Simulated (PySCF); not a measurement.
Does the answer move with the share of exact exchange?

CH₆BBrClP.
Atom-mapped SMILES: `[PH3+:1][B@H-:2]([Br:3])[CH2:4][Cl:5]` (hydrogens: H6, H7, H8 on P1; H9 on B2; H10, H11 on C4)

Torsions of this conformer, `[PH3+:1][B@H-:2]([Br:3])[CH2:4][Cl:5]`: P1–B2–C4–Cl5 -50°.

PySCF, pcSseg-1 basis, density fitting, gas phase, PBE0-D3(BJ)/def2-SVP geometry. One functional is left out:

| functional | exact exchange (%) | HOMO energy (eV) | LUMO energy (eV) | dipole moment (D) |
| --- | --- | --- | --- | --- |
| B97-D | 0 | -6.16 | -0.91 | 3.882 |
| BLYP | 0 | -5.98 | -0.84 | 3.794 |
| BP86 | 0 | -6.29 | -1.07 | 3.850 |
| LDA | 0 | -6.29 | -1.14 | 3.875 |
| OPBE | 0 | -6.22 | -0.99 | 3.936 |
| PBE | 0 | -6.17 | -1.00 | 3.844 |
| B97-2 | 21 | -7.20 | -0.16 | 4.030 |
| PBE0 | 25 | -7.46 | -0.12 | 4.037 |
| mPW1PW91 | 25 | -7.49 | -0.13 | 4.044 |
| BHandHLYP | 50 | -8.55 | 0.90 | 4.121 |

Predict the row of B3LYP (20 % exact exchange) by straight lines through the other rows, and check it.

```tsv
property	line	computed	computed − line	B97-2 (21 %), for comparison
HOMO energy (eV)	-7.16	-7.17	-0.01	-7.20
LUMO energy (eV)	-0.25	-0.30	-0.05	-0.16
dipole moment (D)	3.987	3.959	-0.028	4.030
```

Which of these properties follows the share of exact exchange most closely, and which least?

Most closely the HOMO energy, least the dipole moment; the correlations over the tabulated rows are HOMO energy -0.994, LUMO energy 0.991, dipole moment 0.924. The HOMO energy moves by -0.484 eV for every 10 %. Functionals with the same share still differ in their other parts: at 0 % BLYP and BP86 differ by 0.31 eV in it.

Run times: 10 timed runs behind this (inputs of 11 atoms) needed 15 to 22 s of wall time each (median 18 s), on one thread of Arm Neoverse V2. Of these: B3LYP/pcSseg-1 NMR shielding, 15 s; LDA/pcSseg-1 NMR shielding, 16 s; PBE0/pcSseg-1 NMR shielding, 18 s; B97-2/pcSseg-1 NMR shielding, 18 s; BLYP/pcSseg-1 NMR shielding, 19 s; BP86/pcSseg-1 NMR shielding, 22 s. The times give a sense of scale, and aren't a controlled comparison. The hosts were shared with other jobs, which can slow a run.
